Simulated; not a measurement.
Task: Species: Md14+. Configuration: [Hg] 5f6 6p1 (the NIST ground configuration). Calculated with a radial shooting solver on a logarithmic mesh with Libxc functionals: non-relativistic Kohn-Sham, LB94 model potential, spin-polarised, spherical densities, point nucleus; open shells are filled with parallel spins first (spin-orbit coupling, left out, can overturn this in heavy ions); relativity is left out, which matters for an element this heavy. Some entries of the table are withheld. Estimate them.

orbital,occ.,eigenvalue (hartree),<r^2> (bohr^2)
1s up,1,-4501.136,0.0002986
1s down,1,-4501.136,0.0002986
2s down,1,-804.6746,0.004550
2s up,1,-804.6732,0.004550
2p up,3,-781.6497,0.003330
2p down,3,-781.6492,0.003330
3s up,1,-216.9425,0.02699
3s down,1,-216.9087,0.02699
3p up,3,-205.3551,0.02450
3p down,3,-205.3263,0.02449
3d up,5,-183.6117,0.01836
3d down,5,-183.5955,0.01836
4s up,1,-64.98300,0.1173
4s down,1,-64.97268,0.1174
4p up,3,-59.42859,0.1165
4p down,3,-59.41599,0.1166
4d up,5,-49.00834,0.1127
4d down,5,-48.98920,0.1128
4f up,7,-34.44550,0.09973
4f down,7,-34.41246,0.09986
5s up,1,-21.85021,0.4604
5s down,1,-21.77300,0.4589
5p up,3,-19.54093,0.4895
5p down,3,-19.45940,0.4878
5d up,5,-15.39397,0.5631
5d down,5,-15.30452,0.5606
5f up,6,-10.23423,0.7629
5f down,0,-10.13332,0.7580
6s up,1,-9.91360,(1)
6s down,1,-9.79649,(2)
6p up,1,(3),(4)
6p down,0,(5),(6)
6d up,0,-7.46752,2.240
6d down,0,-7.35897,2.260
7s up,0,-5.79407,4.468
7s down,0,-5.73696,4.524

Result: 
(1) 6s up <r^2> (bohr^2): 1.644
(2) 6s down <r^2> (bohr^2): 1.646
(3) 6p up eigenvalue (hartree): -9.01866
(4) 6p up <r^2> (bohr^2): 1.814
(5) 6p down eigenvalue (hartree): -8.90284
(6) 6p down <r^2> (bohr^2): 1.820

Time and hardware: the calculation behind this took 0.28 s on one thread (processor not recorded).
